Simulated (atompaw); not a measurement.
## Tl (Z = 81): PAW (atompaw) pseudisation with PBE, scalar-relativistic reference atom.

The input file (atompaw 4.2.0.5):

```
Tl 81
GGA-PBE scalarrelativistic loggrid 2001 logderivrange -3 5 201
6 6 5 4 0 0
6 1 1
0 0 0
c
c
c
c
c
v
c
c
c
c
v
c
c
v
c
2
2.85 2.75 1.85 1.70
y
2
n
y
0.2
n
y
3.2
n
custom rrkj vanderbiltortho sinc
bessel
2.85
2.05
2.85
2.85
2.00
2.00
PWSCFOUT
UPFDX 0.0125d0 UPFXMIN -7.d0 UPFZMESH 81.d0
END
```

Command:

```bash
atompaw < Tl.input > Tl.log
```

Output (summary file):

```
Completed calculations for Tl (AE)

 Exchange-correlation type: GGA, Perdew-Burke-Ernzerhof

 Radial integration grid is logarithmic
 r0 =   8.4913029E-05 h =   6.8779554E-03   n =      2001 rmax =   8.0000000E+01

 Scalar relativistic calculation

 AEatom converged in  39 iterations
   nz     =  81.00
   delta  =       2.329153023496E-15

 All Electron Orbital energies:
  n  l      occupancy      energy
  1  0      2.0000000E+00 -6.2943339E+03
  2  0      2.0000000E+00 -1.1206767E+03
  3  0      2.0000000E+00 -2.6749666E+02
  4  0      2.0000000E+00 -5.9704423E+01
  5  0      2.0000000E+00 -9.6283860E+00
  6  0      2.0000000E+00 -7.0163603E-01
  2  1      6.0000000E+00 -9.6367544E+02
  3  1      6.0000000E+00 -2.2232072E+02
  4  1      6.0000000E+00 -4.4899984E+01
  5  1      6.0000000E+00 -5.5930337E+00
  6  1      1.0000000E+00 -1.7422399E-01
  3  2      1.0000000E+01 -1.7557695E+02
  4  2      1.0000000E+01 -2.7563630E+01
  5  2      1.0000000E+01 -1.1381919E+00
  4  3      1.4000000E+01 -8.3806742E+00

 Total energy
   Total                    :   -40491.89238881840720

 ---
 Completed calculations for Tl (SC)

 Exchange-correlation type: GGA, Perdew-Burke-Ernzerhof

 Radial integration grid is logarithmic
 r0 =   8.4913029E-05 h =   6.8779554E-03   n =      2001 rmax =   8.0000000E+01

 Scalar relativistic calculation

 SCatom converged in   5 iterations
   nz     =  81.00
   delta  =       4.558232246521E-15

 Valence Electron Orbital energies:
  n  l      occupancy      energy
   6  0      2.0000000E+00 -7.0163603E-01
   6  1      1.0000000E+00 -1.7422398E-01
   5  2      1.0000000E+01 -1.1381919E+00

 Total energy
   Total                    :   -40491.89238876859599
   Valence                  :     -836.60302352145277

 PAW parameters:
       lmax =            2
         rc =    2.8664309421557275
        irc =         1517
   rc_shape =    2.7505439759209453
    rc_vloc =    1.8584455786416632
    rc_core =    1.7112105304163412
   Vloc: truncated form - Vps(r)=A.sin(qr)/r for r<rc
   Projector type: RRKJ pseudization + Vanderbilt ortho.
   Sinc^2 compensation charge shape zeroed at   2.7505E+00

 Number of basis functions     6
 No.   n  nodes  l      Energy         Cp coeff         Occ
  1    6    5    0   -0.7016360E+00  0.7585290E+01  0.2000000E+01
  2  999    6    0    0.2000000E+01  0.3909463E+01  0.0000000E+00
  3    6    4    1   -0.1742240E+00  0.1042279E+04  0.1000000E+01
  4  999    5    1    0.2000000E+00  0.1696917E+03  0.0000000E+00
  5    5    2    2   -0.1138192E+01 -0.1653845E+00  0.1000000E+02
  6  999    3    2    0.3200000E+01  0.8995059E+00  0.0000000E+00

 Eigenvalues of overlap operator (in the basis of projectors):
    1        2.79946228E-01
    2        3.67549115E-01
    3        1.26298220E+00
    4        1.14954994E+01
    5        1.01074664E+02
    6        7.40427441E+02

 Orbital leakage outside PAW augmentation regions
   orb  is_core?  %out_of_sphere
   1 0    T           0.00
   2 0    T           0.00
   3 0    T           0.00
   4 0    T           0.00
   5 0    T           0.00
   6 0    F          28.55
   2 1    T           0.00
   3 1    T           0.00
   4 1    T           0.00
   5 1    T           0.02
   6 1    F          69.63
   3 2    T          -0.00
   4 2    T           0.00
   5 2    F           2.15
   4 3    T           0.00

 Summary of PAW energies
   Total valence energy     :   -836.60302714211116
   Smooth energy            :     16.48513284225349
   One center               :   -853.08815998436467
   Smooth kinetic           :     35.88979651216544
   Vloc energy              :     -6.03895726838530
   Smooth exch-corr         :    -15.21539086634516
   One-center xc            :   -741.40125083711314
```

The run took about 13 s on one core of a shared server CPU.
